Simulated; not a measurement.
Values are calculated unless marked as measured or tabulated.
Neutral erbium, configuration [Xe] 4f12 6s1.5 5f0.5 (fractional occupations, a model configuration). Code: a radial shooting solver on a logarithmic mesh with Libxc functionals. Model: Dirac Kohn-Sham, PBE, spin-unpolarised, spherical densities, finite nucleus; open shells fill j = l - 1/2 first; Fermi nuclear charge, rms radius 5.2516 fm.

Unscreened Slater integrals over Kohn-Sham orbitals (hartree). Large and small components are both included.

integral,value
"F0(5f5/2,5f5/2)",0.034121
"F2(5f5/2,5f5/2)",0.021248
"F4(5f5/2,5f5/2)",0.014975
"F0(5f5/2,4f7/2)",0.040305
"F2(5f5/2,4f7/2)",8.8575e-05
"F4(5f5/2,4f7/2)",2.1910e-06
"G2(5f5/2,4f7/2)",1.0917e-06
"G4(5f5/2,4f7/2)",7.1071e-07
"G6(5f5/2,4f7/2)",5.1561e-07
"F0(5f5/2,6s1/2)",0.040301
"G3(5f5/2,6s1/2)",2.7183e-05
"F0(5f5/2,4f5/2)",0.040305
"F2(5f5/2,4f5/2)",8.2609e-05
"F4(5f5/2,4f5/2)",1.9086e-06
"G0(5f5/2,4f5/2)",1.5313e-06
"G2(5f5/2,4f5/2)",1.0587e-06
"G4(5f5/2,4f5/2)",6.8852e-07
"F0(4f7/2,4f7/2)",1.1367
"F2(4f7/2,4f7/2)",0.52160
"F4(4f7/2,4f7/2)",0.32396
"F6(4f7/2,4f7/2)",0.23218
"F0(4f7/2,6s1/2)",0.30917
"G3(4f7/2,6s1/2)",0.011093
"F0(4f7/2,4f5/2)",1.1496
"F2(4f7/2,4f5/2)",0.52855
"F4(4f7/2,4f5/2)",0.32845
"G2(4f7/2,4f5/2)",0.52716
"G4(4f7/2,4f5/2)",0.32763
"G6(4f7/2,4f5/2)",0.23487
"F0(6s1/2,6s1/2)",0.23693
"F0(6s1/2,4f5/2)",0.30962
"G3(6s1/2,4f5/2)",0.010498
"F0(4f5/2,4f5/2)",1.1629
"F2(4f5/2,4f5/2)",0.53578
"F4(4f5/2,4f5/2)",0.33314

Cost: the run behind this took 0.57 s of wall time on one thread of Intel Xeon Platinum 8488C. The host was shared with other jobs.
